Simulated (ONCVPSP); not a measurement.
**Plane-wave convergence, ONCV potential for Fe**

Fe, optimised norm-conserving Vanderbilt (ONCV), made with ONCVPSP 4.0.1 (LDA (Perdew-Wang 92), scalar-relativistic). Core [Ne] 3s2, reference 3p6 3d6 4s1 (charge +1). Waves: 4s: rc 2.30 bohr, ncon 5, nbas 8, qcut 3.2 1/bohr, 1 projector; 3p: rc 0.90 bohr, ncon 5, nbas 9, qcut 9.8 1/bohr, 2 projectors, debl 1.3 Ha; 3d: rc 1.00 bohr, ncon 5, nbas 10, qcut 15.4 1/bohr, 2 projectors, debl 3 Ha; f scattering state at 0.34 Ha: rc 1.80 bohr, ncon 5, nbas 8, qcut 6.5 1/bohr, 1 projector. Local part: polynomial inside 0.90 bohr (lpopt 5, dvloc0 0 Ha). Core correction: none.

In the p channel the program set the typed energies aside and used -2.519, 0.250 Ha.

Task: For each optimised wave give the share of its norm inside rc, the residual kinetic energy above qcut (Ha) and the cutoffs (Ha) for errors of 10, 1, 0.1 and 0.01 mHa per electron.

Result:

```csv
wave,norm inside rc,residual KE,10 mHa,1 mHa,0.1 mHa,0.01 mHa
4s,0.385,5.3e-04,3.1,4.8,9.5,20.5
3p,0.604,1.4e-03,24.6,54.4,279.1,329.1
p projector 2,0.021,7.9e-05,17.0,24.4,43.2,153.7
3d,0.528,1.1e-05,77.6,94.0,106.7,119.7
d projector 2,0.058,1.1e-05,70.9,91.0,106.1,119.2
f projector 1,0.014,8.7e-06,2.7,7.4,14.4,20.7
```

The occupied waves need 94 Ha and 279 Ha for 1 and 0.1 mHa. Note: ghosts flagged at negative energy: s at -206.2 eV; no localised positive-energy state flagged. A true bound ghost makes a file unfit for plane-wave use. 1 of 4 tests not solved or not reliable.

The ONCVPSP run behind this took 6 s of wall time on one thread (processor not recorded).
